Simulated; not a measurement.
Ba III, 54 electrons, occupied as [Kr] 4d10 5s1 5p6 6s1 (not the ground configuration).

Calculated with a radial shooting solver on a logarithmic mesh with Libxc functionals: scalar-relativistic Kohn-Sham, r2SCAN, spin-polarised, spherical densities, finite nucleus; open shells are filled with parallel spins first (spin-orbit coupling, left out, can overturn this in heavy ions); meta-GGA in the generalised Kohn-Sham scheme; Fermi nuclear charge, rms radius 4.8378 fm.

Energy parts (eV):
total: -221348.38
kinetic: 233665.61
electron-nucleus: -534541.10
Hartree: 84899.18
exchange-correlation: -5372.06

Orbitals (lengths in bohr, moments of r in powers of bohr; <r^-3> diverges for s and p1/2; r(90%) holds 90 % of the orbital's charge):
orbital,occ.,eigenvalue (eV),r(90%),<1/r>,<r^4>,<r^-3>
1s up,1,-37340.16,0.0461,60.69,2.078e-06,-
1s down,1,-37340.06,0.0461,60.69,2.078e-06,-
2s up,1,-5936.969,0.170,13.97,0.0003469,-
2s down,1,-5936.924,0.170,13.97,0.0003469,-
2p up,3,-5322.636,0.157,13.27,0.0002530,7027
2p down,3,-5322.575,0.157,13.27,0.0002530,7027
3s up,1,-1275.782,0.428,5.060,0.01429,-
3s down,1,-1275.689,0.428,5.059,0.01429,-
3p up,3,-1077.643,0.434,4.793,0.01499,1388
3p down,3,-1077.540,0.434,4.793,0.01499,1388
3d up,5,-790.1984,0.417,4.535,0.01274,189.8
3d down,5,-790.0949,0.417,4.535,0.01273,189.9
4s up,1,-268.6592,0.968,2.079,0.3826,-
4s down,1,-268.3998,0.968,2.078,0.3814,-
4p up,3,-204.3439,1.04,1.916,0.5081,287.0
4p down,3,-204.0845,1.04,1.917,0.5044,286.9
4d up,5,-110.6405,1.20,1.654,0.9076,31.83
4d down,5,-110.2711,1.20,1.658,0.8912,31.95
5s up,1,-52.6263,2.30,0.8190,12.18,-
5s down,0,-51.0259,2.33,0.8107,12.70,-
5p up,3,-36.4396,2.66,0.7095,21.85,42.96
5p down,3,-35.1816,2.68,0.7000,22.10,41.27
6s up,1,-14.7158,5.33,0.3345,352.7,-

The highest occupied level is 6s up at -14.716 eV. The configuration is held as typed, so some empty levels lie below it. The electron density at the nucleus is 3.341e+05 e/bohr^3 (large components only).

Cost: the calculation behind this needed 0.2 s of wall time on one thread (processor not recorded).
